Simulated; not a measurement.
Problem. The mean radii <r> (bohr) of the occupied orbitals of an atom or ion are listed with their occupations. Method: scalar-relativistic Kohn-Sham, Wu-Cohen GGA, spin-polarised, spherical densities, finite nucleus; Fermi nuclear charge, rms radius of each element as measured or else 0.836 A^(1/3) + 0.57 fm; computed with a radial shooting solver on a logarithmic mesh with Libxc functionals.

orbital  occ.      <r>
1s up       1  0.01457
1s down     1  0.01457
2s up       1  0.06121
2s down     1  0.06121
2p up       3  0.05640
2p down     3  0.05640
3s up       1   0.1579
3s down     1   0.1579
3p up       3   0.1611
3p down     3   0.1611
3d up       5   0.1463
3d down     5   0.1463
4s up       1   0.3440
4s down     1   0.3440
4p up       3   0.3687
4p down     3   0.3687
4d up       5   0.3843
4d down     5   0.3842
4f up       7   0.3877
4f down     7   0.3876
5s up       1   0.7315
5s down     1   0.7313
5p up       3   0.8251
5p down     3   0.8244
5d up       5   0.9933
5d down     5   0.9908
6s up       1    1.651
6p up       3    2.033
6p down     3    2.023
7s up       1    4.010
6d up       1    3.235

Name the element and its charge. Open shells, if any, are filled with parallel spins first.

Solution. Z = 88, radium, charge +1: Ra+ in [Xe] 4f14 5d10 6s1 6p6 7s1 6d1. The 1s radius gives Z: for a bare nucleus <r> = (2 gamma + 1)/(2Z) with gamma = sqrt(1 - (Z/c)^2), 0.01439 bohr for Z = 88, and screening makes it slightly larger (0.01457 here). The occupations add up to 87, and the charge is Z minus that.

The calculation behind this needed 0.44 s (wall time) on one thread (processor not recorded).
